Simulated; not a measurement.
Reactions of `B[Si](F)(Cl)O[SiH3]`.

Gas-phase electronic energies from the program, PBE0-D4/def2-TZVP geometries. CCSD(T)/CBS adds triple-zeta CCSD(T) − MP2 to the extrapolated MP2 energy (def2 sets, frozen cores). This one scheme is used for every species. Functionals use def2-TZVPP. No spin–orbit coupling; open shells (•) take unrestricted orbitals. def2 core potentials past Kr. For Ge, Sn outer-core shells are correlated without core-valence functions, which leaves a few kJ/mol of doubt a bond. Scalar relativity is left out up to krypton. Each species was taken in one conformer, which may not be the lowest.

```csv
reaction,PBE-D4 (kJ/mol),CCSD/CBS(def2) (kJ/mol),HF/CBS(def2) (kJ/mol),PBE0-D4 (kJ/mol)
`B[Si](F)(Cl)O[SiH3]` → `[BH2]`• + `F[Si](Cl)O[SiH3]`•,383,395,295,385
`B[Si](F)(Cl)O[SiH3]` + `[NH2][Ge][OH]` → `[NH2][Ge][O][SiH3]` + `B[Si](O)(F)Cl`,-4,-2,0,-4
`B[Si](F)(Cl)O[SiH3]` + `C=C[SiH2]N` → `BN[SiH2]C=C` + `F[SiH](Cl)O[SiH3]`,-160,-166,-169,-162
`B[Si](F)(Cl)O[SiH3]` + `FC([SiH3])S` → `BSC(F)[SiH3]` + `F[SiH](Cl)O[SiH3]`,-118,-117,-113,-118
`B[Si](F)(Cl)O[SiH3]` + `C[SiH3]` → `B[Si](C)(F)Cl` + `[SiH3]O[SiH3]`,20,19,19,20
`B[Si](F)(Cl)O[SiH3]` + `[OH][Sn][F]` → `[F][Sn][O][SiH3]` + `B[Si](O)(F)Cl`,-9,-9,-10,-9
`B[Si](F)(Cl)O[SiH3]` + `OB[SiH3]` → `BOB[SiH3]` + `F[SiH](Cl)O[SiH3]`,-115,-134,-152,-122
```

**Question.** Give the CCSD(T)/CBS values in the same order. (Estimate.)

**Answer.** The program gave: 400, -3, -168, -120, 19, -9, -133 kJ/mol.

Largest T1 diagnostic: 0.018, for `[OH][Sn][F]`.

Wall-clock times of runs on species here (3 to 13 atoms): PBE-D4/def2-TZVPP single point (18 runs), 0.65 to 12 s each on 2 to 4 threads; CCSD(T)/def2-TZVPP single point (18 runs), 1.4 s to 5.9 min each on 2 to 4 threads, plus one NVIDIA H100 GPU for one of the runs. They ran on various AMD EPYC, Arm Neoverse and Intel Xeon processors (where recorded). Some hosts and some GPUs were shared, and the program was a development build.
